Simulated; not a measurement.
Spin polarisation of the 5f13 shell in the mendelevium ion Md+. Start: [Rn] 5f(up 6.5, down 6.5) 7s(up 0.5, down 0.5); electrons of 5f are moved from spin down to spin up, other shells keep equal spins. Calculated with a radial shooting solver on a logarithmic mesh with Libxc functionals: scalar-relativistic Kohn-Sham, PBE, spin-polarised, spherical densities, point nucleus.

moment (Bohr magnetons)	E - E(0) (eV)	e(5f up) (eV)	e(5f down) (eV)	7s down minus up (eV)
0	0.000	-12.313	-12.313	0.000
0.25	-0.009	-12.384	-12.241	0.014
0.5	-0.036	-12.455	-12.167	0.028
0.75	-0.081	-12.525	-12.093	0.041
1	-0.144	-12.593	-12.017	0.055

At moment 1 the spin-polarisation energy is -0.144 eV and the 5f exchange splitting 0.576 eV, that is 0.576 eV per Bohr magneton; E = -I m^2/4 would give I = 0.576 eV.

Run times: 5 timed runs behind this took 0.51 s of wall time each, on one thread (processor not recorded).
